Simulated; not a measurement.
Q: The table gives one normalised radial function P(r) = r R(r) of Fm41+ in [Kr] 4d10 4f13 (r in bohr). All-electron calculation, scalar-relativistic Kohn-Sham, PBE, spin-unpolarised, spherical densities, point nucleus. Program: a radial shooting solver on a logarithmic mesh with Libxc functionals.

r	P
0.0005009	0.2630
0.0005648	0.2831
0.0006368	0.3043
0.0007179	0.3267
0.0008095	0.3503
0.0009127	0.3749
0.001029	0.4006
0.00116	0.4270
0.001308	0.4541
0.001475	0.4816
0.001663	0.5091
0.00189	0.5380
0.002131	0.5640
0.002403	0.5883
0.002709	0.6101
0.003055	0.6283
0.003444	0.6419
0.003883	0.6494
0.004378	0.6492
0.004936	0.6398
0.005566	0.6193
0.006275	0.5857
0.007075	0.5371
0.007978	0.4717
0.008995	0.3881
0.01014	0.2853
0.01143	0.1632
0.01289	0.0230
0.01454	-0.1326
0.01639	-0.2990
0.01848	-0.4691
0.02083	-0.6330
0.02368	-0.7872
0.0267	-0.8966
0.0301	-0.9552
0.03394	-0.9468
0.03827	-0.8574
0.04315	-0.6786
0.04865	-0.4106
0.05485	-0.0660
0.06185	0.3276
0.06973	0.7275
0.07862	1.0777
0.08864	1.3156
0.09995	1.3823
0.1127	1.2360
0.1271	0.8656
0.1433	0.3005
0.1615	-0.3878
0.1821	-1.0955
0.2053	-1.7070
0.2315	-2.1223
0.261	-2.2826
0.2967	-2.1716
0.3345	-1.8605
0.3771	-1.4400
0.4252	-1.0046
0.4794	-0.6281
0.5406	-0.3490
0.6095	-0.1705
0.6872	-0.0722
0.7748	-0.0261
0.8736	-0.0079
0.985	-0.0019

Which n and l does it have? It may be an empty orbital.

A: n = 4, l = 0: the number of nodes gives n - l - 1 = 3, the rise at small r (about r^(l+1), flatter next to the nucleus through relativity) gives l, and the extent must fit the shell. The curve is that of 4s. 4s: eigenvalue -3307.7 eV, 3 radial nodes at r = 0.0131, 0.0560, 0.151 bohr, <r> = 0.275 bohr, 90 % of the charge inside 0.392 bohr.

Time and hardware: the calculation behind this took 0.12 s of wall time on one thread (processor not recorded).
